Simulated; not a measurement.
Values are calculated unless marked as measured or tabulated.
All-electron atom: Nd+ in [Xe] 4f4 6s1 (the NIST ground configuration). Code: a radial shooting solver on a logarithmic mesh with Libxc functionals. Model: scalar-relativistic Kohn-Sham, XLYP, spin-polarised, spherical densities, finite nucleus; open shells are filled with parallel spins first (spin-orbit coupling, left out, can overturn this in heavy ions); Fermi nuclear charge, rms radius 4.9123 fm.

Local quantities along the radius. ELF = 1/(1 + alpha^2) is the electron localisation function; alpha = (tau - tau_W)/tau_unif compares the Pauli kinetic energy density with that of the uniform gas (summed over spins). tau is taken from the large components.

```
   r/bohr * ELF (the largest magnitude, 0.999, reaches the edge; | marks zero)
 0.002103 |                                                      *
 0.002448 |                                                      *
  0.00285 |                                                      *
 0.003317 |                                                      *
 0.003862 |                                                      *
 0.004496 |                                                      *
 0.005234 |                                                      *
 0.006093 |                                                      *
 0.007094 |                                                      *
 0.008258 |                                                      *
 0.009691 |                                                     *
  0.01128 |                                                     *
  0.01313 |                                                    *
  0.01529 |                                                   *
   0.0178 |                                               *
  0.02072 |                                        *
  0.02412 |                               *
  0.02808 |                      *
  0.03269 |                 *
  0.03806 |                  *
  0.04431 |                      *
    0.052 |                               *
  0.06053 |                                     *
  0.07047 |                                        *
  0.08204 |                                       *
  0.09551 |                                *
   0.1112 |                       *
   0.1294 |                 *
   0.1507 |                    *
   0.1754 |                              *
   0.2042 |                                      *
   0.2397 |                                        *
    0.279 |                                   *
   0.3248 |                     *
   0.3781 |           *
   0.4402 |                *
   0.5124 |                                *
   0.5966 |                                        *
   0.6945 |                                      *
   0.8085 |                              *
   0.9412 |                   *
    1.096 |                *
    1.286 |                      *
    1.497 |                                *
    1.743 |                                    *
    2.029 |                                *
    2.362 |                     *
     2.75 |          *
    3.201 |        *
    3.726 |                *
    4.338 |                               *
     5.05 |                                           *
    5.926 |                                               *
    6.899 |                                               *
    8.032 |                                         *
     9.35 |                        *
    10.89 |    *
```

On this mesh the ELF has minima near r = 0.033, 0.13, 0.38, 1.1, 3.2 bohr, which separate the shells, and maxima near 0.070 (0.75), 0.24 (0.75), 0.60 (0.74), 1.7 (0.67), 5.9 (0.88).

The calculation behind this took 0.37 s of wall time on one thread of Arm Neoverse N1. The host was shared with other jobs, which can slow a run.
